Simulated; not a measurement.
All-electron atom: Hf V in [Xe] 4f14. Calculated with a radial shooting solver on a logarithmic mesh with Libxc functionals: Dirac Kohn-Sham, XLYP, spin-unpolarised, spherical densities, point nucleus.

Normalised radial functions P(r) = r R(r) (large component), r in bohr:

| r | 4d3/2 |
|---|---|
| 0.003179 | 0.0006 |
| 0.004819 | 0.0015 |
| 0.007306 | 0.0043 |
| 0.01107 | 0.0122 |
| 0.01679 | 0.0340 |
| 0.02545 | 0.0900 |
| 0.03858 | 0.2188 |
| 0.05848 | 0.4615 |
| 0.08864 | 0.7727 |
| 0.1344 | 0.8584 |
| 0.2037 | 0.2525 |
| 0.3088 | -0.9226 |
| 0.4681 | -1.5311 |
| 0.7096 | -1.0265 |
| 1.076 | -0.3209 |
| 1.63 | -0.0407 |
| 2.472 | -0.0015 |
| 3.747 | 0.0000 |

4d3/2: eigenvalue -253.55 eV, 1 radial node at r = 0.224 bohr, <r> = 0.529 bohr, 90 % of the charge inside 0.795 bohr.

Cost: the run behind this took 0.17 s of wall time on one thread (processor not recorded).
